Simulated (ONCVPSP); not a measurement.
# PBE ONCV dataset for Pu (Z = 94), scalar-relativistic all-electron reference.

| Item | Value |
| --- | --- |
| Element | Pu (Z = 94) |
| Generator | ONCVPSP 4.0.1 |
| Type | optimised norm-conserving Vanderbilt (ONCV) |
| Functional | PBE |
| Relativity | scalar-relativistic |
| Frozen core | [Xe] 4f14 |
| Valence charge | 26 |
| Reference configuration | 5d10 5f6 6s2 6p6 7s2 |
| Partial waves | 6s+7s: rc 2.45 bohr, ncon 4, nbas 8, qcut 6.2 1/bohr, 2 projectors; 6p: rc 2.65 bohr, ncon 4, nbas 7, qcut 5.9 1/bohr, 1 projector; 5d: rc 1.30 bohr, ncon 4, nbas 9, qcut 9.4 1/bohr, 3 projectors, debl 0.5 Ha; 5f: rc 1.75 bohr, ncon 4, nbas 8, qcut 11.1 1/bohr, 2 projectors, debl 3.4 Ha |
| Local potential | polynomial inside 1.20 bohr (lpopt 5, dvloc0 3 Ha) |
| Core correction | Teter function, fcfact 5, rcfact 1.5 |

In the d channel the program set the typed energies aside and used -3.894, 0.250, 0.750 Ha.

Question: Estimate the cutoffs (Ha) at which the residual kinetic energy of the hardest occupied pseudo-wave falls to 1 and 0.1 mHa per electron.

Answer: 43 Ha and 86 Ha.

Question: Does the potential have ghost states?

Answer: Ghosts flagged at negative energy: s at -124.2 eV, p at -35.1 eV, d at -41110.0 eV; no localised positive-energy state flagged. A true bound ghost makes a file unfit for plane-wave use.

Its largest configuration-test error is -12 meV (5d10 5f6 6s2 6p6 7s0). 1 of 4 tests not solved or not reliable.

Time and hardware: the ONCVPSP run behind this took 5.2 s (wall time) on one thread (processor not recorded).
